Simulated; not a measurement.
Geometry optimisation, UKS LDA/def2-SVP.

Input file:

```yaml
crystal:
  periodic: [false, false, false]
  atoms:
    - { symbol: F, position_ang: [-1.6621, 0.336, 1.673] }
    - { symbol: Si, position_ang: [-0.3953, 0.9579, 0.9529] }
    - { symbol: C, position_ang: [-0.2156, 0.0763, -0.6898] }
    - { symbol: C, position_ang: [0.6526, -1.2118, -0.7241] }
    - { symbol: O, position_ang: [1.1433, -0.0086, -1.2414] }
    - { symbol: H, position_ang: [-0.5689, 2.4369, 0.7497] }
    - { symbol: H, position_ang: [0.7913, 0.7224, 1.8596] }
    - { symbol: H, position_ang: [1.48556, 0.68516, -1.85918] }
    - { symbol: H, position_ang: [0.2832, -1.9514, -1.4058] }
    - { symbol: H, position_ang: [1.0196, -1.6364, 0.2028] }
magnetization:
  spin_polarized: true
basis:
  gaussian: { orbitals: def2-SVP }
hamiltonian:
  xc: lda
relax:
  f_tol: 0.02
  max_steps: 50
```

Command:

```bash
$ dft run input.yaml --threads 2 --pin off --max-ram 3072MiB --backend cpu --events-out ev --progress --plain --runs-dir out
```

Where does it end, and by what steps?

It converged. After 36 steps the energy has fallen by 1.666 eV; H8 moved furthest, 1.78 Å.

| step | energy less start (eV) | largest force component (eV/Å) | accepted |
| --- | --- | --- | --- |
| 0 | 0.0000 | 2.853 | yes |
| 2 | -0.9439 | 1.870 | yes |
| 4 | -1.4257 | 2.544 | yes |
| 6 | -1.5557 | 0.233 | yes |
| 8 | -1.5683 | 0.137 | yes |
| 10 | -1.5722 | 0.068 | yes |
| 12 | -1.5737 | 0.046 | yes |
| 14 | -1.5753 | 0.239 | yes |
| 16 | -1.5785 | 0.060 | yes |
| 18 | -1.5798 | 0.270 | no |
| 20 | -1.5817 | 0.034 | yes |
| 22 | -1.5852 | 0.367 | yes |
| 24 | -1.6061 | 0.158 | yes |
| 26 | -1.6161 | 0.733 | yes |
| 28 | -1.6450 | 0.631 | no |
| 30 | -1.6639 | 0.057 | yes |
| 32 | -1.6654 | 0.033 | yes |
| 34 | -1.6660 | 0.033 | yes |
| 36 | -1.6661 | 0.016 | yes |

```xyz
10
Properties=species:S:1:pos:R:3
F -1.726 1.672 0.956
Si -0.392 0.759 1.113
C -0.292 -0.465 -0.248
C 1.025 -0.899 -0.710
O 0.623 0.227 -1.540
H 0.759 1.739 1.216
H -0.518 -0.063 2.373
H -0.074 -0.112 -2.151
H 1.147 -1.855 -1.269
H 1.983 -0.597 -0.221
```

The run took 58 s on 2 threads of Arm Neoverse V2, on a shared host, peak memory 0.16 GiB.
